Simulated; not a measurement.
Exchange energies: the exact (Fock) value of the Kohn-Sham orbitals and density-functional approximations, as 100 (|E| - |E exact|)/|E exact|, negative where the magnitude is too small. Species: P3+ [Ne] 3s2; K4+ [Ne] 3s2 3p3; He+ 1s1; Hg2+ [Xe] 4f14 5d10. All-electron calculation, non-relativistic Kohn-Sham, LDA (Slater exchange, Perdew-Wang correlation), spin-polarised, spherical densities, point nucleus. Program: a radial shooting solver on a logarithmic mesh with Libxc functionals. Every spin shell is full or empty, so the densities are truly spherical. Functionals are evaluated on that one density, not self-consistently.

functional,P3+,K4+,He+,Hg2+
exact (hartree),-21.5798,-31.0894,-0.609465,-344.664
LDA,-8.23,-7.70,-14.15,-3.79
PBE,-0.47,-0.55,-1.92,-0.33
RPBE,+0.15,-0.02,-0.23,-0.21
PW91,-0.05,-0.12,-1.62,+0.05
PW86,+0.66,+0.43,-0.15,-0.39
OPTX,+0.04,+0.13,-0.48,+1.91
WC,-1.60,-1.53,-3.89,-0.61
AM05,-7.14,-6.75,-10.94,-3.59
SOGGA,-3.58,-3.43,-6.42,-1.79
G96,+0.14,+0.12,-0.28,+0.47
APBE,+0.72,+0.56,-0.37,+0.25
TPSS,+0.30,+0.18,+0.08,-0.42
MS2,+0.19,+0.04,+0.12,-0.66
TASK,-3.07,-2.97,+0.09,-1.81

Timing: 4 timed runs behind this took 0.1 to 0.82 s of wall time each, on one thread (processor not recorded).
